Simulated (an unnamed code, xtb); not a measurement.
Two structures of CH2BO2−

Structure X is `O=CB[O-]`, a singlet and structure Y is a singlet given by its coordinates. Both are isolated ions in the gas phase, relaxed with BLYP-D3(BJ)/def2-SVPD; the shapes shown needn't be the lowest conformers.

X (Å):

```csv
atom,x (Å),y (Å),z (Å)
C,0.0320,-1.1658,-0.4174
B,-1.1927,-0.0727,-0.3059
O,0.0078,-2.3136,-0.8898
O,-0.9703,1.0849,0.2430
H,1.0351,-0.7996,0.0070
H,-2.2839,-0.4783,-0.7835
```

Y (Å):

```json
{"atom": "C", "x (Å)": "-0.8893", "y (Å)": "1.1630", "z (Å)": "0.6993"}
{"atom": "B", "x (Å)": "-1.6014", "y (Å)": "-0.2384", "z (Å)": "0.4815"}
{"atom": "O", "x (Å)": "-2.5236", "y (Å)": "-1.0390", "z (Å)": "0.0778"}
{"atom": "O", "x (Å)": "-0.3419", "y (Å)": "-0.1841", "z (Å)": "1.1572"}
{"atom": "H", "x (Å)": "-0.2236", "y (Å)": "1.6505", "z (Å)": "-0.0441"}
{"atom": "H", "x (Å)": "-1.0898", "y (Å)": "1.8420", "z (Å)": "1.5550"}
```

Close contacts (Å): C1–B2 1.59, C1–O4 1.52, B2–O3 1.29, B2–O4 1.43, C1–H5 1.11, C1–H6 1.11.

Problem. Estimate which is lower in electronic energy at CCSD(T)/def2-SVPD + ΔMP2/def2-TZVPPD, and by roughly how much.

Solution. The CCSD(T)/def2-SVPD + ΔMP2/def2-TZVPPD calculation puts structure Y lower, by 0.466 eV.

Level by level:

```tsv
level	geometry	E(Y) − E(X) (eV)	departure from the last row (eV)	job, with rough time for the two
GFN2-xTB	GFN2-xTB	−0.961	−0.496	optimisation
HF/STO-3G	GFN2-xTB	−0.843	−0.378	single point, 0.51 s
r2SCAN-D4/def2-SVPD	GFN2-xTB	−0.508	−0.043	single point, 6.6 s
BLYP-D3(BJ)/def2-SVPD	BLYP-D3(BJ)/def2-SVPD	−0.309	+0.157	optimisation, 37 s
HF/def2-SVPD	BLYP-D3(BJ)/def2-SVPD	−0.255	+0.210	part of the CCSD(T) run
MP2/def2-SVPD	BLYP-D3(BJ)/def2-SVPD	−0.480	−0.014	part of the CCSD(T) run
CCSD(T)/def2-SVPD	BLYP-D3(BJ)/def2-SVPD	−0.354	+0.112	single point
CCSD(T)/def2-SVPD + ΔMP2/def2-TZVPPD	BLYP-D3(BJ)/def2-SVPD	−0.466		single point, 58 s
```

The levels shown agree on the order. The largest departure from CCSD(T)/def2-SVPD + ΔMP2/def2-TZVPPD is that of GFN2-xTB, 0.496 eV. The last row adds to CCSD(T) the change of the MP2 difference between the two basis sets, here −0.112 eV.

With harmonic frequencies from BLYP-D3(BJ)/def2-SVPD (ideal gas, rigid rotor, one conformer each, 298.15 K, 1 atm): on the last row, ΔE + ΔZPE = −0.372, ΔH = −0.393, ΔG = −0.333 eV.

The T1 diagnostic of structure X is large, so the coupled-cluster value is less sure. The correlated steps freeze 4 core orbitals. Run with the unnamed code, xtb 6.7.1; the last row on 1 thread of Intel(R) Xeon(R) Processor @ 2.50GHz (Skylake/Cascade Lake) on a shared host.

Wall-clock times with 6 atoms in the input: unnamed code (12 runs), 0.2 to 92 s each. They ran on one thread of Intel Xeon at 2.5 GHz (Skylake/Cascade Lake). Each time covers all that its run computed. The machines were shared with other jobs. The unnamed code was a development build.
